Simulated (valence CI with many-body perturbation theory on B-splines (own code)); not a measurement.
## Es68+: electric-dipole lines

Computed by configuration interaction combined with many-body perturbation theory (CI+MBPT): three valence electrons over a frozen Dirac-Fock core [Ar] 3d10, a basis of 11 s, 11 p, 10 d, 8 f, 5 g, 2 h functions for each j, with the one-electron correlation potential Σ1 (screened to all orders), the two-electron term Σ2, the three-electron term Σ3, Breit, model QED; selected single and double excitations, second order for the rest, scaled by the run's own slope (own B-spline code, finite nucleus).

The last digits are not significant, and no measured levels were compared; by estimate large intervals hold to a few tenths of a per cent, small ones and those within an open d or f shell to about a per cent.

Lines 201 to 250 of 576 in falling wavelength, among levels below 2094.1 eV, chosen from the strongest by gf and those to the six lowest levels. Wavelengths and rates use the calculated energies. Electric multipoles are in the length gauge, E1 and E2 with the static RPA response of the core. Weak lines are less certain than strong ones. Lines between different terms over intervals too small for the method are left out, as are lines whose strength nearly cancels. The highest levels of a list are the least certain.

Levels are named by their leading jj configuration (3d3/2^4 stands for four electrons in 3d with j = 3/2), which in mixed levels can hold well under half, so a name can repeat and another be missing. Letters in brackets count levels of one name in rising energy.

```tsv
λ vac (Å)	Upper	Lower	A (s⁻¹)	S (a.u.)
35.87	(4s 4p1/2 4d5/2) J=7/2	(4s 4p1/2 4p3/2) J=5/2	9.56e+11	1.74e-01
35.84	(4s 4d5/2^2) J=1/2	(4s 4p3/2 4d5/2) J=1/2	7.33e+11	3.33e-02
35.82	(4s 4d5/2 4f5/2) J=3/2 [a]	(4s 4p3/2 4f5/2) J=1/2	3.91e+11	3.54e-02
35.82	(4s 4d5/2^2) J=5/2	(4s 4p3/2 4d5/2) J=3/2 [a]	3.21e+11	4.36e-02
35.77	(4s 4d5/2 4f7/2) J=11/2 [a]	(4s 4p3/2 4f7/2) J=9/2 [a]	2.38e+11	6.45e-02
35.74	(4s^2 4d5/2) J=5/2	(4s^2 4p3/2) J=3/2	1.22e+12	1.65e-01
35.70	(4s 4d5/2^2) J=7/2	(4s 4p3/2 4d5/2) J=7/2 [b]	5.15e+11	9.26e-02
35.69	(4p1/2 4p3/2 4f5/2) J=5/2 [b]	(4p1/2 4p3/2 4d3/2) J=3/2 [b]	1.15e+12	1.54e-01
35.68	(4p1/2 4p3/2 4f5/2) J=3/2 [b]	(4p1/2 4p3/2 4d3/2) J=1/2 [b]	7.48e+11	6.70e-02
35.67	(4s 4d3/2 4d5/2) J=3/2 [a]	(4s 4p3/2 4d3/2) J=1/2 [a]	4.29e+11	3.85e-02
35.64	(4s 4d3/2 4d5/2) J=3/2 [a]	(4s 4p3/2 4d3/2) J=3/2 [a]	5.31e+11	4.74e-02
35.63	(4s 4d5/2 4f5/2) J=5/2 [b]	(4s 4d3/2 4d5/2) J=3/2 [b]	3.34e+11	4.47e-02
35.61	(4s 4d5/2 4f7/2) J=3/2	(4s 4p3/2 4f7/2) J=5/2 [a]	2.84e+11	2.53e-02
35.60	(4s 4d5/2 4f5/2) J=3/2 [a]	(4s 4p3/2 4f5/2) J=5/2 [a]	3.48e+11	3.10e-02
35.59	(4p1/2 4p3/2 4d5/2) J=5/2 [b]	(4p1/2 4p3/2^2) J=5/2	2.39e+11	3.19e-02
35.58	(4s 4d5/2 4f5/2) J=7/2 [b]	(4s 4d3/2 4d5/2) J=5/2 [b]	3.31e+11	5.88e-02
35.55	(4s 4p1/2 4d5/2) J=5/2 [a]	(4s 4p1/2 4p3/2) J=3/2 [a]	1.13e+12	1.50e-01
35.55	(4p1/2 4p3/2 4d5/2) J=7/2 [b]	(4p1/2 4p3/2^2) J=5/2	1.70e+12	3.02e-01
35.54	(4p1/2 4p3/2 4f5/2) J=1/2	(4p1/2 4p3/2 4d3/2) J=1/2 [b]	6.06e+11	2.69e-02
35.51	(4s 4d5/2 4f7/2) J=7/2 [a]	(4s 4p3/2 4f7/2) J=7/2 [a]	3.31e+11	5.86e-02
35.50	(4p1/2 4d5/2^2) J=5/2	(4p1/2 4p3/2 4d5/2) J=5/2 [a]	1.06e+12	1.41e-01
35.48	(4s 4p1/2 4f5/2) J=3/2	(4s 4p1/2 4d3/2) J=1/2	6.30e+11	5.56e-02
35.48	(4s 4p3/2 4f7/2) J=7/2 [a]	(4s 4p3/2 4d3/2) J=5/2 [b]	1.67e+11	2.94e-02
35.48	(4s 4d5/2 4f5/2) J=1/2 [a]	(4s 4p3/2 4f5/2) J=1/2	9.77e+11	4.31e-02
35.47	(4s 4p3/2 4d5/2) J=3/2 [b]	(4s 4p3/2^2) J=1/2	1.02e+12	9.02e-02
35.46	(4s 4p3/2 4d5/2) J=5/2 [b]	(4s 4p3/2^2) J=3/2	2.06e+12	2.72e-01
35.42	(4s^2 4f5/2) J=5/2	(4s^2 4d3/2) J=3/2	6.76e+11	8.90e-02
35.41	(4s 4p3/2 4f5/2) J=3/2 [b]	(4s 4p3/2 4d3/2) J=1/2 [b]	7.55e+11	6.62e-02
35.41	(4p1/2^2 4f7/2) J=7/2	(4s 4p3/2^2) J=5/2	1.53e+11	2.67e-02
35.40	(4p1/2 4p3/2 4d5/2) J=5/2 [b]	(4p1/2 4p3/2^2) J=3/2	1.90e+12	2.49e-01
35.38	(4s 4d3/2 4f5/2) J=3/2 [a]	(4s 4d3/2^2) J=3/2	4.62e+11	4.04e-02
35.37	(4s 4d5/2 4f5/2) J=3/2 [b]	(4s 4d3/2 4d5/2) J=3/2 [b]	7.01e+11	6.12e-02
35.37	(4s 4p3/2 4d5/2) J=7/2 [a]	(4s 4p3/2^2) J=5/2	9.74e+11	1.70e-01
35.36	(4p1/2 4d5/2^2) J=3/2	(4p1/2 4p3/2 4d5/2) J=3/2 [a]	1.06e+12	9.25e-02
35.32	(4s 4d5/2 4f7/2) J=7/2 [b]	(4s 4p3/2 4f5/2) J=7/2 [b]	1.38e+11	2.41e-02
35.27	(4s 4p3/2 4f5/2) J=5/2 [b]	(4s 4p3/2 4d3/2) J=3/2 [b]	9.90e+11	1.29e-01
35.22	(4s 4d3/2 4f5/2) J=3/2 [b]	(4s 4d3/2^2) J=1/2	6.92e+11	5.97e-02
35.20	(4s 4d5/2 4f5/2) J=7/2 [b]	(4s 4p3/2 4f5/2) J=7/2 [a]	3.55e+11	6.12e-02
35.20	(4s 4d5/2 4f5/2) J=1/2 [b]	(4s 4d3/2 4d5/2) J=1/2	5.45e+11	2.35e-02
35.19	(4s 4d3/2 4f5/2) J=5/2 [b]	(4s 4d3/2^2) J=5/2	4.11e+11	5.30e-02
35.19	(4s 4d5/2 4f7/2) J=9/2	(4s 4p3/2 4f5/2) J=9/2	2.35e+11	5.05e-02
35.18	(4s 4d5/2 4f5/2) J=1/2 [a]	(4s 4p3/2 4f5/2) J=3/2 [a]	8.13e+11	3.49e-02
35.17	(4s 4d5/2 4f7/2) J=5/2	(4s 4p3/2 4f7/2) J=7/2 [a]	3.14e+11	4.05e-02
35.16	(4s 4d3/2 4d5/2) J=7/2 [b]	(4s 4p3/2 4d3/2) J=5/2 [a]	2.27e+11	3.89e-02
35.15	(4s 4d5/2 4f5/2) J=5/2 [b]	(4s 4d3/2 4d5/2) J=5/2 [b]	5.54e+11	7.13e-02
35.14	(4s 4d3/2 4f5/2) J=5/2 [a]	(4s 4d3/2^2) J=3/2	3.80e+11	4.89e-02
35.09	(4p1/2 4d5/2^2) J=9/2	(4p1/2 4p3/2 4d5/2) J=9/2	4.17e+11	8.89e-02
35.03	(4s 4d3/2 4f5/2) J=1/2	(4s 4d3/2^2) J=1/2	9.74e+11	4.14e-02
35.02	(4s 4d5/2 4f7/2) J=11/2 [b]	(4s 4p3/2 4f7/2) J=9/2 [a]	2.20e+11	5.60e-02
34.99	(4s 4d5/2 4f5/2) J=9/2 [a]	(4s 4d3/2 4d5/2) J=9/2	4.66e+11	9.85e-02
```

Cost: the calculation behind this took 75 s of wall time on one thread of Arm Neoverse V2. The host was shared, so the time is rough.
